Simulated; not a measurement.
WO2(SMe)2 (C2H6O2S2W). The state is a singlet with charge 0. Geometry PBE-D4/def2-SVP, basis def2-TZVP.

```xyz
13

C    -0.926    2.004   -0.489
C    -0.585   -2.047    0.766
O     3.406    0.262   -0.101
O     1.130   -0.420   -1.730
S     0.743    2.186    0.274
S     1.082   -1.556    1.384
W     1.689    0.089   -0.172
H    -0.835    1.708   -1.551
H    -1.413    2.994   -0.416
H    -1.539    1.264    0.060
H    -1.329   -1.251    0.960
H    -0.875   -2.953    1.331
H    -0.548   -2.279   -0.316
```

| run | HOMO (eV) | LUMO (eV) |
| --- | --- | --- |
| A | -7.68 | -2.53 |
| B | -7.49 | -2.54 |
| C | -6.34 | -3.15 |
| D | -8.52 | -1.76 |

In the def2 sets W takes a core potential; there is no spin–orbit coupling. No other spin state of charge 0 was run.

Task: The runs used BHLYP, PBE, PBE0, r2SCAN0. Estimate which is which.

Result: A r2SCAN0 (25 % exact exchange); B PBE0 (25 % exact exchange); C PBE (0 % exact exchange); D BHLYP (50 % exact exchange). Exact exchange lowers occupied and raises empty levels; among semilocal functionals meta-GGAs tend to open the gap a little, and such runs are hard to tell apart. The gap grows from 3.19 eV (PBE) to 6.76 eV (BHLYP).

Time and hardware: 4 timed runs behind this (inputs of 13 atoms) needed 5.5 to 12 s of wall time each, on 4 threads of Arm Neoverse V1. Among them: PBE-D4/def2-TZVP single point, 5.5 s. Launch command: `dft run in.yaml --threads 4 --pin off --events-out ev --progress --plain --max-ram 4787MiB`. The hosts were shared, and the program was a development build.
